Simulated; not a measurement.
Computed with an electronic-structure code on PBE0-D4/def2-TZVP structures; ΔE is electronic, products minus reactants. CBS: MP2 limit from def2 TZ/QZ plus the TZ coupled-cluster correction, frozen cores. Functionals use def2-TZVPP. For As outer-core shells are correlated without core-valence functions, which leaves a few kJ/mol of doubt a bond. Scalar relativity is left out up to krypton. One conformer a species, not always the lowest.

Reaction (redistribution): `N[AsH][SiH3]` + `C1N[SiH2]1` → `N[AsH2]` + `[SiH3]C1N[SiH2]1`

| level | ΔE (eV) |
| --- | --- |
| PBE-D4 | 0.26 |
| r2SCAN-D4 | 0.23 |
| ωB97X-V | 0.20 |
| PBE-QIDH | 0.22 |
| r2SCAN0 | 0.23 |
| HF/def2-TZVPP | 0.20 |
| HF/def2-QZVPP | 0.20 |
| HF/CBS(def2) | 0.19 |

(1) What does CCSD(T)/CBS give? (Estimate.)

Largest T1 diagnostic among the species: 0.013.

Answers

(1) The calculation gave: +0.20 eV. The listed levels differ from it by 0.06, 0.03, 0.00, 0.02, 0.03, 0.00, 0.00, -0.01 eV.

Leaving LDA and LC-ωPBE aside and taking each functional with its dispersion term where it has one, the values, not all of them listed here, spread over 0.08 eV, from B97M-V to PBE-D4. LDA lies −0.05 eV from PBE without D4. From BLYP to BHLYP (50 % exact exchange), in def2-TZVPP and without D4, ΔE moves by −0.03 eV.

CCSD(T)/CBS has its own doubt, a few kJ/mol and more with outer-core shells, so smaller differences from it don't rank the levels.

Wall-clock times of runs on species here (6 to 11 atoms): PBE-D4/def2-TZVPP single point (4 runs), 1.4 to 3.4 s each; PBE0-D4/def2-TZVP vibrational analysis (4 runs), 45 s to 2.8 min each. They ran on 2 threads of various AMD EPYC, Arm Neoverse and Intel Xeon processors. The hosts were shared, so the times are rough. The program was a development build.
